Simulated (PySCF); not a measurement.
These are TPSSh-D3(BJ)/def2-TZVP // B3LYP-D3(BJ)/def2-TZVP in PySCF 2.14.0 values and carry that method's errors. Isolated molecules, 0 K electronic values unless said otherwise. One relaxed conformer stands for a flexible species; it need not be the lowest. Delta-SCF ions had no search for a lower state. Excitations are Tamm–Dancoff values on a coarser integration grid. The basis has no diffuse functions, so Rydberg states are missing or too high.

Reference species (SMILES): `C=CC(C)=O` (C–C–C–O torsion 0°) (neutral, multiplicity 1).

```
Quantity                                  Value
--------------------------------------  -------
T1 excitation (TDA)                     3.10 eV
vertical ionisation energy (Delta-SCF)  9.31 eV
S1–T1 gap (TDA)                         0.49 eV
```

After one change: the T1 excitation (TDA) goes up by 0.80 eV; the vertical ionisation energy (Delta-SCF) goes up by 1.51 eV; the S1–T1 gap (TDA) increases by 0.17 eV.

Name the change that produced these shifts. The new species is one of these.
(A) `CNC(C)=O` (C–N–C–O torsion 0°)
(B) `CC(=O)C#N`
(C) `BC(C)=O`
(D) `[C-]#[N+]C(C)=O`

D, `[C-]#[N+]C(C)=O`
